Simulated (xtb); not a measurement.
Relaxation of [boron monoxide dimer]+ (intended: bonds O1–B2, B2–B3, B3–O4; every atom displaced at random, sigma 0.10 A). Method: GFN2-xTB in xtb 6.7.1.

```bash
xtb start.xyz --gfn 2 --chrg 1 --uhf 1 --ohess vtight --cycles 600 --iterations 500
```

```xyz
4

O      0.004963    -1.659973     1.216447
B     -0.014939    -0.737456     0.360682
B      0.056925     0.731910    -0.434275
O     -0.046949     1.665518    -1.142854
```

Output:

```
   -------------------------------------------------
          |                Calculation Setup                |
           -------------------------------------------------

          program call               : xtb start.xyz --gfn 2 --chrg 1 --uhf 1 --ohess vtight --cycles 600 --iterations 500
          coordinate file            : start.xyz


           -------------------------------------------------
          |                 G F N 2 - x T B                 |
           -------------------------------------------------

        Reference                      10.1021/acs.jctc.8b01176
      * Hamiltonian:
        H0-scaling (s, p, d)           1.850000    2.230000    2.230000
        zeta-weighting                 0.500000
      * Dispersion:
        s8                             2.700000
        a1                             0.520000
        a2                             5.000000
        s9                             5.000000
      * Repulsion:
        kExp                           1.500000    1.000000
        rExp                           1.000000
      * Coulomb:
        alpha                          2.000000
        third order                    shell-resolved
        anisotropic                    true
        a3                             3.000000
        a5                             4.000000
        cn-shift                       1.200000
        cn-exp                         4.000000
        max-rad                        5.000000


          ...................................................
          :                      SETUP                      :
          :.................................................:
          :  # basis functions                  16          :
          :  # atomic orbitals                  16          :
          :  # shells                            8          :
          :  # electrons                        17          :
          :  max. iterations                   500          :
          :  Hamiltonian                  GFN2-xTB          :
          :  restarted?                      false          :
          :  GBSA solvation                  false          :
          :  PC potential                    false          :
          :  electronic temp.          300.0000000     K    :
          :  accuracy                    1.0000000          :
          :  -> integral cutoff          0.2500000E+02      :
          :  -> integral neglect         0.1000000E-07      :
          :  -> SCF convergence          0.1000000E-05 Eh   :
          :  -> wf. convergence          0.1000000E-03 e    :
          :  Broyden damping             0.4000000          :
          :  net charge                          1          :
          :  unpaired electrons                  1          :
          ...................................................

 iter      E             dE          RMSdq      gap      omega  full diag
   1    -10.0927308 -0.100927E+02  0.159E+01    4.79       0.0  T
   2     -9.9888710  0.103860E+00  0.875E+00    4.96       1.0  T
   3     -9.5640398  0.424831E+00  0.116E+01    4.66       1.0  T
   4    -10.1132395 -0.549200E+00  0.337E+00    5.20       1.0  T
   5    -10.1523320 -0.390925E-01  0.143E+00    5.34       1.0  T
   6    -10.1535674 -0.123536E-02  0.109E+00    5.35       1.0  T
   7    -10.1552152 -0.164782E-02  0.180E-01    5.33       1.0  T
   8    -10.1552639 -0.487135E-04  0.124E-01    5.33       1.0  T
   9    -10.1552560  0.795099E-05  0.141E-01    5.33       1.0  T
  10    -10.1552889 -0.329662E-04  0.161E-02    5.33       3.1  T
  11    -10.1552893 -0.405109E-06  0.204E-03    5.33      24.5  T
  12    -10.1552894 -0.992287E-08  0.142E-03    5.33      35.2  T
  13    -10.1552894 -0.955337E-09  0.367E-04    5.33     136.3  T
  14    -10.1552894 -0.107272E-09  0.346E-05    5.33    1444.5  T

   *** convergence criteria satisfied after 14 iterations ***

         #    Occupation            Energy/Eh            Energy/eV
      -------------------------------------------------------------
         1        2.0000           -1.0095930             -27.4724
       ...           ...                  ...                  ...
         3        2.0000           -0.8631654             -23.4879
         4        2.0000           -0.8457839             -23.0150
         5        2.0000           -0.8457300             -23.0135
         6        2.0000           -0.8315639             -22.6280
         7        2.0000           -0.8249987             -22.4494
         8        2.0000           -0.8244744             -22.4351
         9        1.0000           -0.7815678             -21.2675 (HOMO)
        10                         -0.5856624             -15.9367 (LUMO)
        11                         -0.5807284             -15.8024
        12                         -0.4362626             -11.8713
        13                         -0.4305523             -11.7159
        14                         -0.2139539              -5.8220
[...]
         5        2.0000           -0.8490049             -23.1026
         6        2.0000           -0.8371009             -22.7787
         7        2.0000           -0.8370791             -22.7781
         8        2.0000           -0.8320062             -22.6400
         9        1.0000           -0.7764396             -21.1280 (HOMO)
        10                         -0.5582818             -15.1916 (LUMO)
        11                         -0.5582559             -15.1909
        12                         -0.4041721             -10.9981
        13                         -0.4034196             -10.9776
        14                         -0.2062518              -5.6124
        15                          0.5302027              14.4276
        16                          0.9575271              26.0556
      -------------------------------------------------------------
                  HL-Gap            0.2181578 Eh            5.9364 eV
             Fermi-level           -0.7357897 Eh          -20.0219 eV

     #   Z          covCN         q      C6AA      α(0)
     1   8 O        0.789     0.034    14.679     5.135
     2   5 B        1.745     0.466    31.256    11.781
     3   5 B        1.745     0.466    31.256    11.781
     4   8 O        0.789     0.034    14.679     5.135

 Mol. C6AA /au·bohr⁶  :        343.466456
 Mol. C8AA /au·bohr⁸  :      10696.052135
 Mol. α(0) /au        :         33.831866


Wiberg/Mayer (AO) data.
largest (>0.10) Wiberg bond orders for each atom

 ---------------------------------------------------------------------------
Molecule has the following symmetry elements: (i) (Cinf) (C2) 2*(sigma)
It seems to be the Dinfh point group
     #   Z sym  total        # sym  WBO       # sym  WBO       # sym  WBO
 ---------------------------------------------------------------------------
     1   8 O    2.819 --     2 B    2.620     4 O    0.117
     2   5 B    3.336 --     1 O    2.620     3 B    0.635
     3   5 B    3.336 --     4 O    2.620     2 B    0.635
     4   8 O    2.819 --     3 B    2.620     1 O    0.117
 ---------------------------------------------------------------------------

Topologies differ in total number of bonds
Writing topology from bond orders to xtbtopo.mol

molecular dipole:
                 x           y           z       tot (Debye)
 q only:        0.032      -0.007      -0.012
   full:        0.064      -0.015      -0.024       0.177
molecular quadrupole (traceless):
                xx          xy          yy          xz          yz          zz
 q only:       -1.657      -0.070       1.763       0.046      -2.307      -0.105
  q+dip:       -1.788      -0.082       1.902       0.051      -2.495      -0.113
   full:       -0.025      -0.013       0.023       0.007      -0.040       0.002

           -------------------------------------------------
          |                Geometry Summary                 |
           -------------------------------------------------

      molecular mass/u    :       53.6208659
   center of mass at/Å    :       -0.0038337       0.0008902       0.0014262
  moments of inertia/u·Å² :        0.2421138E-01   0.1433998E+03   0.1434240E+03
rotational constants/cm⁻¹ :        0.6962690E+03   0.1175569E+00   0.1175371E+00

 * 2 selected distances

     #   Z          #   Z                                           value/Å
     1   8 O        2   5 B                                       1.1643832 (max)
     3   5 B        4   8 O                                       1.1643338 (min)

 * 1 distinct bonds (by element types)

   Z      Z             #   av. dist./Å        max./Å        min./Å
   5 B    8 O           2     1.1643585     1.1643832     1.1643338

           -------------------------------------------------
          |               Frequency Printout                |
           -------------------------------------------------
 projected vibrational frequencies (cm⁻¹)
eigval :       -0.00    -0.00    -0.00    -0.00     0.00     0.00
eigval :      162.03   322.48   322.90   474.26  2203.80  2240.53
 reduced masses (amu)
   1: 12.32   2: 14.04   3: 14.17   4: 14.48   5: 15.37   6: 15.14   7: 12.91   8: 11.36
   9: 11.36  10: 14.12  11: 12.90  12: 12.68
 IR intensities (km·mol⁻¹)
   1: 61.35   2: 17.10   3: 20.10   4: 11.30   5:  5.72   6:  6.81   7: 67.85   8:  0.37
   9:  0.19  10:  0.33  11:269.21  12:  0.07
 Raman intensities (Ä⁴*amu⁻¹)
   1:  0.00   2:  0.00   3:  0.00   4:  0.00   5:  0.00   6:  0.00   7:  0.00   8:  0.00
   9:  0.00  10:  0.00  11:  0.00  12:  0.00
 output can be read by thermo (or use thermo option).
 writing <g98.out> molden fake output.
 recommended (thermochemical) frequency scaling factor: 1.0
           -------------------------------------------------
          |             Thermodynamic Functions             |
           -------------------------------------------------

din symmetry found (for desy threshold:  0.10E+00) used in thermo

          ...................................................
          :                      SETUP                      :
          :.................................................:
          :  # frequencies                           6      :
          :  # imaginary freq.                       0      :
          :  linear?                             false      :
          :  only rotor calc.                    false      :
          :  symmetry                              din      :
          :  rotational number                       1      :
          :  scaling factor                  1.0000000      :
          :  rotor cutoff                   50.0000000 cm⁻¹ :
          :  imag. cutoff                  -20.0000000 cm⁻¹ :
          :.................................................:

    mode    ω/cm⁻¹     T·S(HO)/kcal·mol⁻¹    T·S(FR)/kcal·mol⁻¹   T·S(vib)
   ------------------------------------------------------------------------
       1    162.03    -0.75312 ( 99.10%)    -0.70792 (  0.90%)    -0.75272
   ------------------------------------------------------------------------

   temp. (K)  partition function   enthalpy   heat capacity  entropy
                                   cal/mol     cal/K/mol   cal/K/mol   J/K/mol
 298.15  VIB   3.29                 1036.721      6.458      5.845
         ROT  0.170E+04              888.752      2.981     17.768
         INT  0.561E+04             1925.473      9.439     23.613
         TR   0.380E+27             1481.254      4.968     37.843
         TOT                        3406.7274    14.4067    61.4564   257.1335

       T/K    H(0)-H(T)+PV         H(T)/Eh          T*S/Eh         G(T)/Eh
   ------------------------------------------------------------------------
    298.15    0.542897E-02    0.184737E-01    0.291999E-01   -0.107262E-01
   ------------------------------------------------------------------------

         :::::::::::::::::::::::::::::::::::::::::::::::::::::
         ::                  THERMODYNAMIC                  ::
         :::::::::::::::::::::::::::::::::::::::::::::::::::::
         :: total free energy         -10.082325729036 Eh   ::
         ::.................................................::
         :: total energy              -10.071599549769 Eh   ::
         :: zero point energy           0.013044760781 Eh   ::
         :: G(RRHO) w/o ZPVE           -0.023770940048 Eh   ::
         :: G(RRHO) contrib.           -0.010726179267 Eh   ::
         :::::::::::::::::::::::::::::::::::::::::::::::::::::

optimized geometry written to: xtbopt.xyz


           -------------------------------------------------
          | TOTAL ENERGY              -10.071599549769 Eh   |
          | TOTAL ENTHALPY            -10.053125823316 Eh   |
          | TOTAL FREE ENERGY         -10.082325729036 Eh   |
          | GRADIENT NORM               0.001085046148 Eh/α |
          | HOMO-LUMO GAP               5.936377073176 eV   |
           -------------------------------------------------
```

xtb reports convergence, but the final gradient norm is 0.0011 Eh/bohr, too large for a stationary point. The end structure is almost linear (xtb labels it D∞h), yet the frequency and thermochemistry steps treat it as non-linear, with a rotational symmetry number of 1. One component of the lowest bending pair is therefore missing from the six listed vibrations, and the zero-point energy, entropy and free energy are not those of the linear ion.
